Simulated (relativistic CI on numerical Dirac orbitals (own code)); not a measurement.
Radial Dirac CI calculation of Np+: levels, rates and radial parameters.

Command:

```sh
python run_levels.py task.json out
```

Input:

```
atom Np  Z=93  charge=1  electrons=92
nucleus A=237  rms_radius_fm=5.7436
hamiltonian dirac-coulomb  breit=on  qed=on  c_scale=1
orbitals kli  potential=per-configuration
slater_scale 0.85
correlation p86
mixing on
configurations
  [Rn] 5f4 6d 7s
  [Rn] 5f4 7s2
  [Rn] 5f5 7s
  [Rn] 5f4 7s 7p
  [Rn] 5f3 6d 7s2
  [Rn] 5f6
  [Rn] 5f3 7s2 7p
  [Rn] 5f5 8s
  [Rn] 5f3 7s2 7d
  [Rn] 5f4 8s2
  [Rn] 5f3 7s 8s2
  [Rn] 5f3 7s2 8s
  [Rn] 5f2 6d 7s 8s2
end
```

Hardware: one thread of Neoverse-V1, on a shared host. Rates were computed among at most 200 levels.

Question: How large is the problem, and how long does it take?

Answer: 5869 determinants at the lowest M give 5869 levels; 137 SCF iterations in all; about 7.3 s of CPU and 0.26 GiB at the peak.
